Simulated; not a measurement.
Input (CCSD(T)/STO-3G):

Input:
```yaml
crystal:
  periodic: [false, false, false]
  atoms:
    - {symbol: C, position_ang: [-2.03777160, -0.16937816, 0.02863602]}
    - {symbol: C, position_ang: [-0.80155869, 0.24959402, -0.78959506]}
    - {symbol: C, position_ang: [0.41194753, -0.59836031, -0.56218718]}
    - {symbol: C, position_ang: [1.40738607, -0.23961307, 0.32359163]}
    - {symbol: O, position_ang: [1.50773531, 0.79975492, 1.04096261]}
    - {symbol: H, position_ang: [-2.32798233, -1.19876945, -0.20612753]}
    - {symbol: H, position_ang: [-2.90571636, 0.47960169, -0.16174131]}
    - {symbol: H, position_ang: [-1.80316366, -0.12924215, 1.09445665]}
    - {symbol: H, position_ang: [-0.54746423, 1.27900230, -0.51459585]}
    - {symbol: H, position_ang: [-1.08846548, 0.26583824, -1.85317233]}
    - {symbol: H, position_ang: [0.49335769, -1.55348122, -1.07510310]}
    - {symbol: H, position_ang: [2.23753221, -0.99444365, 0.38591000]}
basis:
  gaussian:
    orbitals: STO-3G
total_charge: -1
magnetization: {spin_polarized: false}
correlation: {method: ccsd_t, electrons: outside_noble_gas}
```

Output:

```
WARN dft: RAYON_NUM_THREADS=4 ignored (pool sized by the plan → 4); use --threads N
Functional definition: HF
integrals: 0.01 GiB planned
451 factors; integrals over basis functions are off by at most 4.0e-5 eV
mean field: 0.09 GiB planned
mean field evaluation 1: about -6181.5348 eV, gradient 3.1e1 eV
mean field evaluation 2: about -6181.8114 eV, gradient 3.1e1 eV
mean field evaluation 4: about -6185.4412 eV, gradient 2.9e0 eV
mean field evaluation 8: about -6185.4937 eV, gradient 3.6e-2 eV
mean field evaluation 16: about -6185.1607 eV, gradient 2.9e0 eV
mean field -6185.48981743 eV, -227.3125581149 hartree, gradient 9.1e-7 eV, S^2 0.000000; 0 other end points of the search recorded, 0 dependent functions left out; unrestricted orbitals would lower it
5 core orbitals not correlated
reference -6185.48981743 eV, -227.3125581149 hartree; 15, 15 occupied and 12, 12 virtual orbitals, 451 factors
second order -7.07306790 eV of doubles, -0.00000000 eV of singles
coupled cluster: 0.06 GiB planned
cycle   1  -8.01933868 eV  change   -9.5e-1 eV  update   1.1e-1
cycle   2  -8.50935109 eV  change   -4.9e-1 eV  update   3.6e-2
cycle   3  -8.67120576 eV  change   -1.6e-1 eV  update   1.8e-2
cycle   4  -8.68305380 eV  change   -1.2e-2 eV  update   3.8e-3
cycle   5  -8.68169439 eV  change    1.4e-3 eV  update   1.2e-3
cycle   6  -8.68077403 eV  change    9.2e-4 eV  update   3.5e-4
cycle   7  -8.68058555 eV  change    1.9e-4 eV  update   1.3e-4
cycle   8  -8.68056558 eV  change    2.0e-5 eV  update   5.3e-5
cycle   9  -8.68056694 eV  change   -1.4e-6 eV  update   1.6e-5
coupled cluster: 0.06 GiB planned
perturbative correction -0.25318916 eV, -0.0093045300 hartree
Total energy: -6194.42357353 eV, -227.6408675960 hartree
```
